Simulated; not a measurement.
CH9BN2Si (`CB[SiH](N)N`). The species carries charge 0 and has multiplicity 1.

```xyz
14

C    -0.186    2.130    0.182
B     0.060    0.969   -0.823
Si   -0.122   -0.997   -0.391
N    -0.995   -1.141    1.082
N     1.412   -1.765   -0.169
H     0.473    2.993    0.050
H    -0.229    1.853    1.237
H    -1.192    2.498   -0.090
H     0.402    1.267   -1.938
H    -0.701   -1.761   -1.543
H    -1.242   -2.037    1.472
H    -1.629   -0.418    1.376
H     1.883   -2.179   -0.957
H     2.067   -1.413    0.511
```

Question: What are the harmonic wavenumbers in cm⁻¹ at PBE0-D4/def2-TZVP (finite differences of forces, unscaled)? (An estimate is asked.)

Answer: The calculation gave: 35, 103, 138, 165, 186, 228, 326, 360, 363, 420, 534, 568, 719, 738, 806, 823, 834, 871, 895, 934, 1031, 1144, 1299, 1418, 1468, 1573, 1577, 2143, 2561, 2983, 3079, 3129, 3600, 3607, 3700, 3707.

Question: Is this a minimum?

Answer: Yes, all 36 modes are real.

Question: Give the ideal-gas thermochemistry at 298.15 K and 1 bar (rigid rotor, harmonic oscillator; point group C1, symmetry number 1).

Answer: Zero-point energy 287.5 kJ/mol; H(298) − E = 314.2 kJ/mol; entropy 384.5 J/(mol·K), of which translation 164.7, rotation 112.6, vibration 107.2; G(298) − E = 199.6 kJ/mol. Modes under 100 cm⁻¹ are hindered rotations or soft bends, so the harmonic entropy is rough.

Question: And at 400, 500, 600, 800 and 1000 K?

Answer: 
| T (K) | H − E (kJ/mol) | S (J/mol/K) | G − E (kJ/mol) |
| --- | --- | --- | --- |
| 400 | 330.0 | 429.8 | 158.1 |
| 500 | 347.9 | 469.7 | 113.1 |
| 600 | 367.7 | 505.6 | 64.3 |
| 800 | 411.5 | 568.6 | -43.3 |
| 1000 | 459.9 | 622.4 | -162.5 |

Wall times of runs on this molecule (14 atoms): PBE0-D4/def2-TZVP relaxation, 60 s; PBE0-D4/def2-TZVP vibrational analysis, 9.6 min. They ran on 4 threads of Arm Neoverse V2 (where recorded). Some hosts were shared, and the program was a development build.
